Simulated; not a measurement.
Task: The actinium ion Ac3+, [Rn]. Calculated with a radial shooting solver on a logarithmic mesh with Libxc functionals: non-relativistic Kohn-Sham, r2SCAN, spin-polarised, spherical densities, point nucleus; meta-GGA in the generalised Kohn-Sham scheme. Every spin shell is full or empty, so the densities are truly spherical. Functionals are evaluated on that one density, not self-consistently. Rank these exchange functionals by their error against the exact value of the orbitals, and give that value: LDA, PW86, OPTX, WC, SOGGA, B86b, EV93, TPSS, revTPSS, SCAN, r2SCAN, TASK.

Result: Exact: -407.967 hartree. From best to worst, with 100 (|E| - |E exact|)/|E exact| (equal figures are ties): SCAN 0.00, B86b -0.06, r2SCAN -0.24, PW86 -0.48, TPSS -0.50, EV93 -0.60, WC -0.65, revTPSS -0.94, TASK -1.78, SOGGA -1.79, OPTX +1.95, LDA -3.69.

The calculation behind this took 0.4 s (wall time) on one thread (processor not recorded).
